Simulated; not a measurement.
All-electron atom: K in [Ar] 4s1.

Method: scalar-relativistic Kohn-Sham, SCAN, spin-unpolarised, spherical densities, finite nucleus; meta-GGA in the generalised Kohn-Sham scheme; Fermi nuclear charge, rms radius 3.4349 fm; computed with a radial shooting solver on a logarithmic mesh with Libxc functionals.

Energy parts (hartree):
total: -602.35484
kinetic: 605.99492
electron-nucleus: -1433.12522
Hartree: 258.40897
exchange-correlation: -33.63350

Orbitals (lengths in bohr, moments of r in powers of bohr; r(max) is where P^2 peaks; r(90%) holds 90 % of the orbital's charge):
[
 {"orbital": "1s", "occ.": "2", "eigenvalue (hartree)": "-130.0660", "r(90%)": "0.145", "r(max)": "0.05303", "<1/r>": "18.71", "<r^2>": "0.008845"},
 {"orbital": "2s", "occ.": "2", "eigenvalue (hartree)": "-13.22362", "r(90%)": "0.602", "r(max)": "0.3175", "<1/r>": "3.817", "<r^2>": "0.1768"},
 {"orbital": "2p", "occ.": "6", "eigenvalue (hartree)": "-10.44700", "r(90%)": "0.578", "r(max)": "0.2628", "<1/r>": "3.705", "<r^2>": "0.1518"},
 {"orbital": "3s", "occ.": "2", "eigenvalue (hartree)": "-1.35897", "r(90%)": "1.92", "r(max)": "1.078", "<1/r>": "1.091", "<r^2>": "1.868"},
 {"orbital": "3p", "occ.": "6", "eigenvalue (hartree)": "-0.72118", "r(90%)": "2.23", "r(max)": "1.157", "<1/r>": "0.9529", "<r^2>": "2.432"},
 {"orbital": "4s", "occ.": "1", "eigenvalue (hartree)": "-0.08468", "r(90%)": "7.80", "r(max)": "4.322", "<1/r>": "0.2424", "<r^2>": "30.81"}
]

The highest occupied level is 4s at -2.304 eV. The density falls to 0.001 e/bohr^3 at r = 4.36 bohr. Summed over all electrons, <r^2> = 50.42 bohr^2, which gives a Langevin (diamagnetic) susceptibility term of -39.9 x 10^-6 cm^3/mol. The electron density at the nucleus is 5205 e/bohr^3 (large components only). For comparison, the ionisation energy in NIST's Atomic Spectra Database is 4.341 eV (measured). In exact Kohn-Sham theory the highest level is minus the ionisation energy, but local and semilocal functionals leave it too shallow, through self-interaction and a potential that decays too fast; potentials with the right tail come closer.

Beside tabulated values, note that spin-unpolarised runs miss the spin-polarisation part of the exchange energy of open shells.

Empty levels of this run are not shown, since the potential may be unsettled where no density lies.

Time and hardware: the run behind this took 0.16 s of wall time on one thread (processor not recorded).
